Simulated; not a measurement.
The same redistribution along the group B, Al, Ga, In.

Calculated with an electronic-structure code (gas phase, PBE0-D4/def2-TZVP geometries, no zero-point term in ΔE). CBS: MP2 limit from def2 TZ/QZ plus the TZ coupled-cluster correction, frozen cores. DFT in def2-TZVPP. def2 core potentials past Kr. For Ga, In, Se outer-core shells are correlated without core-valence functions, which leaves a few kJ/mol of doubt a bond. Scalar relativity is left out up to krypton. Each species was taken in one conformer, which may not be the lowest.

```
                                                                         reaction  CCSD(T)/CBS(def2) (eV)
                  `FB(F)O[SiH3]` + `CC(=O)[SeH]` → `O=C([SiH3])[SeH]` + `COB(F)F`                    1.87
`[F][Al]([F])[O][SiH3]` + `CC(=O)[SeH]` → `O=C([SiH3])[SeH]` + `C[O][Al]([F])[F]`                    2.17
`[F][Ga]([F])[O][SiH3]` + `CC(=O)[SeH]` → `O=C([SiH3])[SeH]` + `C[O][Ga]([F])[F]`                       ?
`[F][In]([F])[O][SiH3]` + `CC(=O)[SeH]` → `O=C([SiH3])[SeH]` + `C[O][In]([F])[F]`                    2.08
```

Problem. Fill in the missing values. (Estimate.)

Solution. The calculation gave: `[F][Ga]([F])[O][SiH3]` + `CC(=O)[SeH]` → `O=C([SiH3])[SeH]` + `C[O][Ga]([F])[F]`: +2.05 eV.

Largest T1 diagnostic: 0.017, for `C[O][In]([F])[F]`.

Wall-clock times of runs on species here (8 atoms): PBE0-D4/def2-TZVPP single point (10 runs), 1.7 to 7 s each; CCSD(T)/def2-TZVPP single point (10 runs), 59 s to 4.8 min each. They ran on 2 to 4 threads of Arm Neoverse V1 or Arm Neoverse V2 (where recorded). Some hosts were shared, and the program was a development build.
